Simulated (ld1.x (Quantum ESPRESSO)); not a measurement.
# PBE PAW dataset for polonium (Po), scalar-relativistic all-electron reference.

ld1.x (Quantum ESPRESSO) 7.5 input, shortened:

```
&input
   title='Po', zed=84., rel=1, dft='PBE', iswitch=3,
   config='[Xe] 4f14 5d10 6s2 6p3'
 /
 &inputp
   pseudotype=3, lpaw=.true., tm=.true., lloc=-1, rcloc=1.10,
   nlcc=.true., new_core_ps=.true., rcore=1.25,
   which_augfun='PSQ', rmatch_augfun_nc=.true.
 /
4
6S  1  0   2.00   0.00  1.20  1.45  0.0
6S  1  0   0.00  -1.30  1.20  1.45  0.0
6P  2  1   3.00   0.00  1.35  1.85  0.0
6P  2  1   0.00   3.45  1.35  1.85  0.0
 &test
   configts(1)='6s2 6p3'
 /
```

**Question.** Is a potential produced?

**Answer.** No. ld1.x (Quantum ESPRESSO) 7.5 stopped with "new_paw_hamiltonian: negative rho": the spherical valence density built from the smooth waves and the augmentation charge turned negative at some radius.

Run time: the run behind this lasted 0.19 s of wall time on one thread (processor not recorded).
